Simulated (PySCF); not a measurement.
Computed with TPSSh-D3(BJ)/def2-TZVP // PBE-D3(BJ)/def2-SVP (PySCF). Gas-phase values, no solvent. 

Reference species: [Mo(Cl)6] (neutral, multiplicity 1).

```
Item                                                            Result
------------------------------------------------------------  --------
HOMO–LUMO gap                                                  2.27 eV
HOMO                                                          -8.49 eV
mean distance from the central atom to its bonded neighbours   2.315 Å
coordination number                                                  6
```

Changed species: [Mo(Cl)5(CH3)] (1 of 6 Cl replaced by CH3; the reference has 0 of 6 Cl replaced by CH3).

Q: Predict the effect on the HOMO–LUMO gap, HOMO, mean distance from the central atom to its bonded neighbours and coordination number.

A: the HOMO–LUMO gap falls by 0.51 eV, to 1.76 eV; the HOMO rises by 1.03 eV, to -7.46 eV; the mean distance from the central atom to its bonded neighbours falls by 0.021 Å, to 2.294 Å; the coordination number is nearly the same.
